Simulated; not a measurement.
Removal energies from the astatine ion At10+, [Xe] 4f14 5d7, by Delta-SCF beside the eigenvalue of the level emptied. Calculated with a radial shooting solver on a logarithmic mesh with Libxc functionals: scalar-relativistic Kohn-Sham, PBE, spin-polarised, spherical densities, finite nucleus; Fermi nuclear charge, rms radius of each element as measured or else 0.836 A^(1/3) + 0.57 fm. Open shells are filled with parallel spins first.

| removed from | final configuration | Delta-SCF (eV) | -eigenvalue (eV) |
|---|---|---|---|
| 5d | [Xe] 4f14 5d6 | 192.75 | 182.54 |
| 5p | [Kr] 4d10 4f14 5s2 5p5 5d7 | 276.59 | 265.06 |
| 5s | [Kr] 4d10 4f14 5s1 5p6 5d7 | 349.58 | 337.05 |
| 4f | [Xe] 4f13 5d7 | 371.07 | 350.95 |

Run times: 5 timed runs behind this needed 0.28 to 0.3 s of wall time each (median 0.29 s), on one thread (processor not recorded).
